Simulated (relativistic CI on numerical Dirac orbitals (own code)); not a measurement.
# Ts94+: q coefficients and field-shift factors

Computed by Dirac-Coulomb-Breit CI, orbitals from a KLI potential per configuration, derivatives by finite differences, unscaled Slater integrals, QED left out (own radial code, finite nucleus).

CI space (outside the closed core [Ne]): 3s2.3p6.3d5, 3s2.3p5.3d6, 3s2.3p4.3d7, 3s.3p6.3d6, 3p6.3d7, 3s2.3p6.3d4.4s, 3s.3p5.3d7, 3s2.3p6.3d3.4s2. Levels of other configurations are missing.

With x = (α/α₀)² − 1 an excitation energy changes as ω = ω₀ + qx; K = 2q/ω₀ is the relative enhancement. Terms are leading LS components, so labels can repeat. The field-shift factor is F = δν/δ⟨r²⟩ for the transition from the lowest level.

Lowest level 3s2.3p6.3d5 2D_5/2.

```
               Level  ω₀ (cm⁻¹)   q (cm⁻¹)     K  F (GHz/fm²)
  3s2.3p6.3d5 4P_5/2    4711144  5.155e+06  2.19         2010
 3s2.3p6.3d5 2H_11/2    4822930  5.055e+06   2.1         2010
  3s2.3p6.3d5 4G_7/2    4845090  5.119e+06  2.11         2010
  3s2.3p6.3d5 4D_3/2    4902174  5.161e+06  2.11         2010
  3s2.3p6.3d5 2G_9/2    4940477    5.1e+06  2.06         2020
  3s2.3p6.3d5 2D_5/2    5019932  5.129e+06  2.04         2020
  3s2.3p6.3d5 2G_7/2    5075543  5.128e+06  2.02         2020
  3s2.3p6.3d5 2S_1/2    5132399  5.175e+06  2.02         2020
  3s2.3p6.3d5 2D_3/2    5400821  5.193e+06  1.92         2070
3s2.3p5.3d6 4G°_11/2    9521795  5.715e+06   1.2         3690
  3s2.3p6.3d5 6S_5/2    9554318  1.032e+07  2.16         4020
 3s2.3p6.3d5 4G_11/2    9635263  1.023e+07  2.12         4020
 3s2.3p5.3d6 2D°_5/2    9664253  5.768e+06  1.19         3620
  3s2.3p6.3d5 4D_7/2    9671402  1.029e+07  2.13         4020
 3s2.3p6.3d5 2I_13/2    9672427  1.017e+07   2.1         4020
 3s2.3p5.3d6 4F°_9/2    9678528  5.749e+06  1.19         3640
  3s2.3p6.3d5 4G_9/2    9679834  1.025e+07  2.12         4020
 3s2.3p5.3d6 4D°_7/2    9745453  5.763e+06  1.18         3680
  3s2.3p6.3d5 4D_1/2    9811921  1.033e+07  2.11         4030
  3s2.3p6.3d5 2F_5/2    9812191  1.029e+07   2.1         4030
  3s2.3p6.3d5 4P_3/2    9818273  1.033e+07   2.1         4040
 3s2.3p5.3d6 2P°_1/2    9854888  5.805e+06  1.18         3590
  3s2.3p6.3d5 2H_9/2    9869667  1.027e+07  2.08         4050
```

At this charge energies of transitions that change n are usually good to better than 1 %, and those within a shell (Δn = 0) to a few per cent.
